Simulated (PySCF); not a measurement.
Highest harmonic wavenumber (cm⁻¹) of eight compounds of closed-shell metals: PBE-D3(BJ) beside PBE0-D3(BJ), computed with PySCF for isolated molecules in the bases named; differences from unrounded values. The eight are the first of their class met in an unordered collection, after screening for sound electronic states; none was chosen by its value. Each level has its own optimised geometry.

| molecule | basis | PBE0-D3(BJ) | PBE-D3(BJ) | difference |
|---|---|---|---|---|
| AlCl, SMILES [Al][Cl] (connectivity only; charge and spin as stated), neutral, multiplicity 1 | def2-TZVPD | 470 | 454 | -16 |
| Al(Me)(SH)2 (CH5AlS2), SMILES [CH3][Al]([SH])[SH] | def2-SVP | 3165 | 3080 | -85 |
| Mg(NMe2)(SeH) (C2H7MgNSe), SMILES C[N](C)[Mg][SeH] | def2-SVP | 3081 | 2995 | -87 |
| Ga(F)2(OH)(SH2) (F₂GaH₃OS), SMILES S.[OH][Ga]([F])[F] (of its parts, which are bonded in the computed structure), neutral, multiplicity 1 | def2-SVP | 3915 | 3732 | -183 |
| Ga(H)(Br)(OMe) (CH₄BrGaO), SMILES C[O][GaH][Br] | def2-SVP | 3107 | 3008 | -99 |
| Al(H)2(Me)(AsH3) (CH₈AlAs), SMILES [AsH3].[CH3][AlH2] (of its parts, which are bonded in the computed structure), neutral, multiplicity 1 | def2-SVP | 3145 | 3062 | -83 |
| Ga(F)(Me)2(OH2) (C2H8FGaO), SMILES O.[CH3][Ga]([CH3])[F] (of its parts, which are bonded in the computed structure), neutral, multiplicity 1 | def2-SVP | 3895 | 3721 | -173 |
| Al(Cl)2(OEt) (C₂H₅AlCl₂O), SMILES C([O][Al]([Cl])[Cl])C | def2-SVP | 3158 | 3068 | -90 |

PBE-D3(BJ) lies below PBE0-D3(BJ) in 8 and above it in 0 of the eight; the mean signed difference is -102 and the largest -183 cm⁻¹.
